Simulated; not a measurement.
Task: Species: the protactinium ion Pa81+. Configuration: [Ne] (the NIST ground configuration). Method: scalar-relativistic Kohn-Sham, LB94 model potential, spin-polarised, spherical densities, finite nucleus; Fermi nuclear charge, rms radius 5.6995 fm; computed with a radial shooting solver on a logarithmic mesh with Libxc functionals. Some entries of the table are withheld. Estimate them.

| orbital | occ. | eigenvalue (eV) | r(max) (bohr) |
|---|---|---|---|
| 1s | 2 | -121612.4 | (1) |
| 2s | 2 | -29039.80 | 0.04877 |
| 2p | 6 | (2) | 0.04140 |

Result: 
(1) 1s r(max) (bohr): 0.008279
(2) 2p eigenvalue (eV): -25589.33

Cost: the calculation behind this took 0.08 s of wall time on one thread (processor not recorded).
